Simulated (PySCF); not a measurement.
Hs⁸⁴⁺: ionisation energy

Hs⁸⁴⁺ [Ar] 3d6 (5D) → Hs⁸⁵⁺ [Ar] 3d5 (6S), as a difference of total energies. Calculation: PySCF 2.14, in an uncontracted even-tempered set (16 s from 32 bohr⁻², ratio 2.5; 13 p from 42 bohr⁻², ratio 2.5; 7 d from 42 bohr⁻², ratio 2.5; 4 f from 160 bohr⁻², ratio 2.7; 3 g from 230 bohr⁻², ratio 2.7); the spin-free X2C one-electron Hamiltonian (Gaussian nucleus). Correlated levels: outer shells: [Ne] frozen; virtual orbitals above 40 to 60 times the deepest correlated orbital energy dropped. The calculations carry no spin-orbit coupling.

| method | ionisation energy (eV) |
| --- | --- |
| UHF | 12194.5 |
| LDA | 12194.7 |
| PBE | 12198.0 |
| PBE0 | 12197.7 |
| r2SCAN | 12198.6 |
| BP86 | 12199.6 |
| BHandHLYP | 12197.6 |
| MP2 (outer shells) | 12195.9 |
| SCS-MP2 (outer shells) | 12196.1 |

Spin-orbit coupling is strong in these open shells (close to jj coupling). The scalar numbers leave it out and a first-order estimate fails, so it can dominate the gap to the real levels.

Breit and QED terms and the two-electron picture change are absent.

For comparison: 12040 ± 200 eV (theoretical estimate listed by NIST; NIST Atomic Spectra Database, ionization energies).
